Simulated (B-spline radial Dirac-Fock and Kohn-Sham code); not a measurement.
**Electron momentum distribution of Pa⁷⁷⁺: Compton profiles**

System: the Pa⁷⁷⁺ ion, configuration [Ne] 3s2 3p2.

Method: the impulse approximation on Dirac-Fock densities. Computed with a radial finite-basis atomic code. pz is in atomic units of momentum; subshell profiles are per electron, for a selection of subshells; open shells are spread over both j values by their weights.

| pz | J total | J 1s1/2 | J 2p1/2 | J 2p3/2 | J 3p3/2 |
| --- | --- | --- | --- | --- | --- |
| 0 | 0.3273 | 0.00755 | 0.0128 | 0.0151 | 0.0341 |
| 0.8 | 0.3262 | 0.00755 | 0.0128 | 0.0151 | 0.0341 |
| 1 | 0.3256 | 0.00755 | 0.0128 | 0.0151 | 0.0341 |
| 1.2 | 0.3248 | 0.00755 | 0.0128 | 0.0151 | 0.0341 |
| 1.4 | 0.3240 | 0.00755 | 0.0128 | 0.0151 | 0.0341 |
| 1.6 | 0.3230 | 0.00755 | 0.0128 | 0.0151 | 0.0341 |
| 1.8 | 0.3219 | 0.00755 | 0.0128 | 0.0151 | 0.0341 |
| 2 | 0.3206 | 0.00754 | 0.0128 | 0.0151 | 0.0340 |
| 2.5 | 0.3170 | 0.00754 | 0.0128 | 0.0151 | 0.0340 |
| 3 | 0.3127 | 0.00753 | 0.0128 | 0.0151 | 0.0339 |
| 4 | 0.3021 | 0.00752 | 0.0128 | 0.0151 | 0.0336 |
| 5 | 0.2894 | 0.00750 | 0.0128 | 0.0151 | 0.0330 |
| 7 | 0.2602 | 0.00745 | 0.0128 | 0.0150 | 0.0305 |
| 10 | 0.2146 | 0.00734 | 0.0127 | 0.0148 | 0.0239 |
| 15 | 0.1556 | 0.00710 | 0.0121 | 0.0138 | 0.0110 |
| 20 | 0.1193 | 0.00677 | 0.0110 | 0.0120 | 0.00383 |
| 30 | 0.07216 | 0.00595 | 0.00791 | 0.00758 | 0.00188 |
| 40 | 0.04208 | 0.00503 | 0.00492 | 0.00402 | 0.00150 |
| 60 | 0.01636 | 0.00332 | 0.00163 | 0.000968 | 0.000424 |
| 100 | 0.004265 | 0.00129 | 0.000216 | 7.41e-05 | 3.04e-05 |

J(0) = 0.3273. The 3s1/2 subshell gives the largest part, 33 %.

Mean momentum ⟨p⟩ by subshell (a.u.): 1s1/2 109, 2s1/2 39.4, 2p1/2 50.9, 2p3/2 41.4, 3s1/2 21.4, 3p1/2 25.3, 3p3/2 22.5.
